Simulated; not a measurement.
Bk V, configuration [Xe] 4f14 5d10 5f7 6s1 6p6 6f1 (not the ground configuration).

Method: scalar-relativistic Kohn-Sham, r2SCAN, spin-polarised, spherical densities, finite nucleus; open shells are filled with parallel spins first (spin-orbit coupling, left out, can overturn this in heavy ions); meta-GGA in the generalised Kohn-Sham scheme; Fermi nuclear charge, rms radius 5.82 fm (estimated from 0.836 A^(1/3) + 0.57 fm); computed with a radial shooting solver on a logarithmic mesh with Libxc functionals.

Energy parts (hartree):
part                       energy
total                 -32046.2660
kinetic                38543.0793
electron-nucleus      -81724.2037
Hartree                11653.3025
exchange-correlation    -518.4441

Orbitals (lengths in bohr, moments of r in powers of bohr; <r^-3> diverges for s and p1/2; r(max) is where P^2 peaks):
orbital,occ.,eigenvalue (hartree),<r^-3>,r(max),<r^2>
1s up,1,-4860.373,-,0.007358,0.0002247
1s down,1,-4860.370,-,0.007358,0.0002247
2s up,1,-930.7605,-,0.04442,0.003331
2s down,1,-930.7591,-,0.04442,0.003331
2p up,3,-758.6457,59720,0.03857,0.003069
2p down,3,-758.6437,59720,0.03857,0.003069
3s up,1,-241.0930,-,0.1261,0.02133
3s down,1,-241.0384,-,0.1261,0.02133
3p up,3,-193.7592,14820,0.1302,0.02339
3p down,3,-193.7016,14830,0.1302,0.02339
3d up,5,-155.8237,1560,0.1069,0.01960
3d down,5,-155.7792,1561,0.1069,0.01959
4s up,1,-65.12366,-,0.2802,0.09727
4s down,1,-65.09488,-,0.2802,0.09732
4p up,3,-49.64187,4013,0.3018,0.1150
4p down,3,-49.62190,4008,0.3018,0.1151
4d up,5,-35.13027,389.7,0.3044,0.1249
4d down,5,-35.10541,389.3,0.3045,0.1248
4f up,7,-20.21197,88.82,0.2623,0.1204
4f down,7,-20.16368,88.77,0.2625,0.1202
5s up,1,-16.43638,-,0.5763,0.4075
5s down,1,-16.28267,-,0.5745,0.4036
5p up,3,-11.56988,988.2,0.6421,0.5200
5p down,3,-11.36055,1007,0.6394,0.5138
5d up,5,-6.67559,81.01,0.7175,0.7007
5d down,5,-6.41765,82.93,0.7135,0.6928
5f up,7,-2.14204,10.62,0.8759,1.362
5f down,0,-1.87425,10.48,0.8709,1.434
6s up,1,-3.98968,-,1.194,1.817
6s down,0,-3.73991,-,1.205,1.907
6p up,3,-2.69628,192.4,1.405,2.600
6p down,3,-2.52901,171.4,1.432,2.754
6f up,1,-0.67368,0.7646,3.330,15.26

The highest occupied level is 6f up at -18.332 eV. The configuration is held as typed, so some empty levels lie below it. Spin moment in Bohr magnetons: 9. The spin density at the nucleus is 2545 e/bohr^3 (1s 10, 2s 2, 3s -45, 4s 63, 5s -175, 6s 2691). The density falls to 0.001 e/bohr^3 at r = 4.40 bohr. Summed over all electrons, <r^2> = 57.77 bohr^2, which gives a Langevin (diamagnetic) susceptibility term of -45.8 x 10^-6 cm^3/mol.

Timing: the run behind this took 0.29 s of wall time on one thread (processor not recorded).
